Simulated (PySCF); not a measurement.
Compound: C8H8S (charge +1 and doublet state).
Atom-mapped SMILES: `[CH3:1][C:2](=[S:3])[C+:4]1[CH:5][CH:6]=[CH:7][CH:8]=[CH:9]1` (hydrogens: H10, H11, H12 on C1; H13 on C5; H14 on C6; H15 on C7; H16 on C8; H17 on C9)

Cartesian coordinates in Å at the GFN2-xTB level; atoms count from 1:
```xyz
17
C8H8S angstrom
C      2.3902   -1.1233   -0.2493
C      1.7234    0.1347    0.1869
S      2.7193    1.4093    0.5058
C      0.2997    0.2129    0.3175
C     -0.2818    1.4327    0.7243
C     -1.6409    1.5521    0.8586
C     -2.4703    0.4649    0.5948
C     -1.9160   -0.7467    0.1958
C     -0.5503   -0.8747    0.0568
H      3.4723   -1.0167   -0.2915
H      2.0300   -1.4076   -1.2399
H      2.1450   -1.9306    0.4435
H      0.3865    2.2657    0.9255
H     -2.0754    2.4910    1.1697
H     -3.5400    0.5607    0.7002
H     -2.5600   -1.5891   -0.0047
H     -0.1387   -1.8233   -0.2545
```

The calculation used UKS B3LYP, pcH-1 on C H S, non-relativistic, mean-field spin-orbit, GIAO (PySCF 2.14.0). Isolated species at its GFN2-xTB geometry (one conformer only). A GFN2-xTB geometry isn't a minimum of the functional, and hyperfine couplings can be far from their values at a DFT geometry, by a factor of two or more for some ions and for spin on atoms past the first row.

Output of the driver script. The program numbers atoms from 0.

```
UKS, coarse grid
  cycle   1  E = -707.51517848  |g| = 3.46e-01
  cycle   2  E = -706.83312550  |g| = 9.87e-01
  cycle   3  E = -707.54878660  |g| = 1.91e-01
  cycle   4  E = -707.57363561  |g| = 8.73e-02
  cycle   5  E = -707.57669097  |g| = 4.81e-02
  cycle   6  E = -707.57795653  |g| = 1.49e-02
  cycle   7  E = -707.57808317  |g| = 5.03e-03
  cycle   8  E = -707.57809712  |g| = 2.43e-03
  cycle   9  E = -707.57810341  |g| = 1.02e-03
  cycle  10  E = -707.57810365  |g| = 4.96e-04
UKS, final grid
  cycle   1  E = -707.57809244  |g| = 6.19e-04
  cycle   2  E = -707.57809224  |g| = 1.04e-03
  cycle   3  E = -707.57809283  |g| = 1.70e-04
  cycle   4  E = -707.57809288  |g| = 1.50e-04
  cycle   5  E = -707.57809294  |g| = 7.18e-05
  cycle   6  E = -707.57809295  |g| = 2.11e-05
E = -707.57809295 Eh   <S^2> = 0.7563 (exact 0.7500)
g shifts (ppm)      1          2          3
  rmc          -246       -246       -246
  gc             -3         79         47
  oz_so         635      15894      68773
  total         386      15727      68574
hyperfine (MHz)  atom isotope    a_iso     a_fc   dipolar eigenvalues
    0   13C      42.72      42.72     -6.71     -5.62     12.34
    1   13C     -22.01     -22.01     -8.03      2.54      5.49
    2   33S      22.44      22.44    -98.20    -83.97    182.17
    3   13C      20.62      20.62     -2.98     -2.45      5.44
    4   13C       9.87       9.87     -4.72     -1.19      5.91
    5   13C       1.21       1.21     -0.54      0.02      0.53
    6   13C       0.63       0.63     -2.67      0.89      1.78
    7   13C       2.23       2.23     -0.48      0.16      0.32
    8   13C      -0.91      -0.91     -2.02      0.53      1.48
    9    1H       7.99       7.99     -7.26     -0.86      8.12
   10    1H       7.97       7.97     -3.68     -0.89      4.56
   11    1H       8.26       8.26     -3.67     -0.90      4.57
   12    1H      12.03      12.03     -8.64     -3.53     12.17
   13    1H       2.74       2.74     -0.90     -0.84      1.74
   14    1H       1.17       1.17     -0.44     -0.02      0.46
   15    1H      -0.32      -0.32     -0.48     -0.39      0.87
   16    1H       3.23       3.23     -1.22     -0.91      2.13
```

The SCF converged. Which of these numbers needs a check, and why?

The largest g shift is +0.069, past the limit of 0.03 at which the run flags a species of elements up to argon. The orbital-Zeeman/spin–orbit term is second order, a sum of spin–orbit matrix elements over excitation energies, so it grows and becomes less reliable as an excited state comes close; a shift of this size calls for a check with another method. The contact and dipolar couplings don't rest on that expansion, but they belong to the state that the SCF found, and a close-lying state with the spin in another orbital would have other couplings; no stability test was run. The run left out the spin–orbit part of the hyperfine coupling.

Where is the spin in this solution (atoms counted from 1)?

The largest Mulliken spin population is on S3 (+0.98). The unrestricted determinant has ⟨S²⟩ = 0.7563 (exact 0.7500), so spin contamination is small. The SMILES `CC(=S)[C+]1[CH]C=CC=C1` draws the unpaired electron on C5, whose computed spin population is only +0.02.

Average a_iso over equivalent nuclei, turn it into first-order splittings with g = 2.0023, and give the multiplets for abundant isotopes (0.05 mT or more).

| nuclei (from 1) | isotope | I | position | a_iso (MHz) | \|a\| (mT) | splits into |
| --- | --- | --- | --- | --- | --- | --- |
| H10/H11/H12 | 1H | 1/2 | 3 bonds from S3 | 8.1 | 0.29 | 1:3:3:1 quartet |
| H13/H17 | 1H | 1/2 | 4 bonds from S3 | 7.6 | 0.27 | 1:2:1 triplet |

Class means assume fast exchange of nuclei equivalent by connectivity; if that motion is slow, each nucleus keeps its own coupling. The 1H value of +7.6 MHz is a mean of couplings from 3.2 to 12.0 MHz in this one geometry, not an average over conformers.

Cost: the PySCF run behind this (17 atoms in its input) took 1.7 min of wall time on one thread of Arm Neoverse V2, with a peak memory of 0.99 GiB. The host was shared with other jobs, which can slow a run.
